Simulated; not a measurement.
Neutral moscovium, configuration [Rn] 5f14 6d10 7s2 7p3 (a chosen configuration; the ground configuration is not known).

All-electron calculation, non-relativistic Kohn-Sham, MS2 meta-GGA, spin-unpolarised, spherical densities, point nucleus; meta-GGA in the generalised Kohn-Sham scheme; relativity is left out, which matters for an element this heavy. Program: a radial shooting solver on a logarithmic mesh with Libxc functionals.

Energy parts (eV):
total: -1186071.42
kinetic: 1185882.09
electron-nucleus: -2808734.10
Hartree: 453749.90
exchange-correlation: -16969.32

Orbitals (lengths in bohr, moments of r in powers of bohr):
orbital,occ.,eigenvalue (eV),<r^2>
1s,2,-159739.7,0.0002301
2s,2,-29009.52,0.003476
2p,6,-28260.81,0.002539
3s,2,-7900.149,0.02026
3p,6,-7516.622,0.01830
3d,10,-6804.613,0.01358
4s,2,-2276.959,0.08433
4p,6,-2086.304,0.08293
4d,10,-1729.274,0.07833
4f,14,-1225.927,0.06598
5s,2,-582.9914,0.3144
5p,6,-497.8413,0.3289
5d,10,-342.8768,0.3638
5f,14,-142.2588,0.4581
6s,2,-105.9191,1.317
6p,6,-76.4500,1.515
6d,10,-28.6282,2.280
7s,2,-10.1863,8.519
7p,3,-4.5759,12.97

The highest occupied level is 7p at -4.576 eV. Virial ratio -V/T = 2.00016. The density falls to 0.001 e/bohr^3 at r = 5.12 bohr. Summed over all electrons, <r^2> = 105.8 bohr^2, which gives a Langevin (diamagnetic) susceptibility term of -83.8 x 10^-6 cm^3/mol. The electron density at the nucleus is 1.106e+06 e/bohr^3.

The run behind this needed 0.15 s of wall time on one thread (processor not recorded).
